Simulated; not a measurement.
```yaml
crystal:
  periodic: [false, false, false]
  atoms:
    - {symbol: Ge, position_ang: [2.086472, 0.965087, 1.965321]}
    - {symbol: Ge, position_ang: [0.560037, -2.297969, 0.077263]}
    - {symbol: Ge, position_ang: [-0.701562, -0.188038, 0.455648]}
    - {symbol: Te, position_ang: [1.257363, 1.304769, -0.757151]}
    - {symbol: Te, position_ang: [-3.073728, 0.383331, -0.506329]}
    - {symbol: Te, position_ang: [-0.102596, -4.417657, -0.805870]}
    - {symbol: Te, position_ang: [2.893422, -1.387049, 0.667223]}
    - {symbol: Te, position_ang: [-2.037896, 1.700597, -2.698962]}
    - {symbol: Te, position_ang: [-0.407628, 0.448349, 2.922157]}
    - {symbol: Te, position_ang: [-0.473883, 3.488580, -1.319290]}
basis:
  gaussian: {orbitals: def2-SVP}
magnetization: {spin_polarized: true, initial_magnetization: 2}
hamiltonian: {xc: pbe0, dispersion: d4}
scf: {omitted_lower_state_checks: [starts]}
output: {orbitals: {seedname: orbitals}}
```

```sh
$ dft run in.yaml --threads 4 --pin off --events-out ev --progress --plain --max-ram 6963MiB
```

Q: Does this run fit into the memory that it is given?

A: No. It has 278 basis functions, and the program plans for 8 GiB where 7 GiB are given.

Timing: the PBE0-D4/def2-SVP single point behind this (10 atoms in its input) lasted 4.3 s of wall time on 4 threads of Arm Neoverse V2. The host was shared with other jobs. The program was a development build.
